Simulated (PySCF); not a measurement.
**How the electrostatic solvation energy scales with the dielectric constant**

System: ClCu (SMILES [Cl][Cu]), singlet, geometry from GFN2-xTB (such geometries of metal compounds can be far from the true shape). Level: PBE/6-31G* in PySCF. Sums are taken with unrounded values, so a last digit can differ.

IEF-PCM at a fixed geometry gives E(solvent) - E(gas) = -19.53 kcal/mol in dimethylsulfoxide (ε = 46.826). Other solvents: methanol (ε = 32.613), tetrahydrofuran (ε = 7.4257), toluene (ε = 2.3741).

Question: Estimate the other solvents by scaling with f(ε) = (ε - 1)/(2ε + 1) (Onsager, for a dipole).

Answer: f = 0.4842 for dimethylsulfoxide; each estimate is -19.53 × f(ε)/0.4842.
| solvent | f(ε) | estimate (kcal/mol) | IEF-PCM run (kcal/mol) |
|---|---|---|---|
| methanol | 0.4774 | -19.25 | -19.22 |
| tetrahydrofuran | 0.4054 | -16.35 | -15.98 |
| toluene | 0.2390 | -9.64 | -8.95 |
The scaling leaves out higher multipoles, the cavity's shape and the solute's polarisation. Cavity and dispersion terms are in neither column.
